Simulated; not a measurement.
Reactions of `BSB(O)Cl`.

Isolated molecules relaxed with PBE0-D4/def2-TZVP; ΔE leaves out vibrations. CBS: MP2 limit from def2 TZ/QZ plus the TZ coupled-cluster correction, frozen cores. This one scheme is used for every species. DFT in def2-TZVPP. For Ga outer-core shells are correlated without core-valence functions, which leaves a few kJ/mol of doubt a bond. Scalar relativity is left out up to krypton. Each species was taken in one conformer, which may not be the lowest. Close contacts that the SMILES don't draw, and that count in the energies: Cl···Al 2.56 Å in `C[CH]([AlH2])B(O)Cl`.

| reaction | CCSD/CBS(def2) (kJ/mol) | PBE0-D4 (kJ/mol) | ωB97X-V (kJ/mol) | CCSD(T)/CBS(def2) (kJ/mol) |
| --- | --- | --- | --- | --- |
| `BSB(O)Cl` + fluoromethane → `OB(Cl)CF` + `BS` | 51 | 52 | 49 | 53 |
| `BSB(O)Cl` + `C=C([SiH3])C=S` → `OB(Cl)C=S` + `BSC(=C)[SiH3]` | 43 | 45 | 45 | 42 |
| `BSB(O)Cl` + `C[CH]([AlH2])CO` → `C[CH]([AlH2])B(O)Cl` + `BSCO` | 3 | -11 | -2 | -1 |
| `BSB(O)Cl` + `C=CCF` → `OB(Cl)CF` + `BSC=C` | 63 | 60 | 62 | 62 |
| `BSB(O)Cl` + `CB(N)[SiH3]` → `CB(N)B(O)Cl` + `BS[SiH3]` | -15 | -6 | -11 | -13 |
| `BSB(O)Cl` + `BNCC=C` → `BN(B)CC=C` + `OB(S)Cl` | -26 | -19 | -25 | -24 |
| `BSB(O)Cl` + `[SH][GaH][Cl]` → `B[S][GaH][Cl]` + `OB(S)Cl` | -11 | -12 | -11 | -11 |

Largest T1 diagnostic: 0.016, for `C=C([SiH3])C=S`.

Wall times of runs on species here (5 to 15 atoms): PBE0-D4/def2-TZVPP single point (20 runs), 0.55 to 5.5 s each on 2 to 4 threads, plus one NVIDIA H100 GPU for one of the runs; PBE0-D4/def2-TZVP vibrational analysis (16 runs), 7.5 s to 3.9 min each on 2 to 4 threads. They ran on various AMD EPYC, Arm Neoverse and Intel Xeon processors (where recorded). Some hosts and some GPUs were shared with other jobs. The program was a development build.
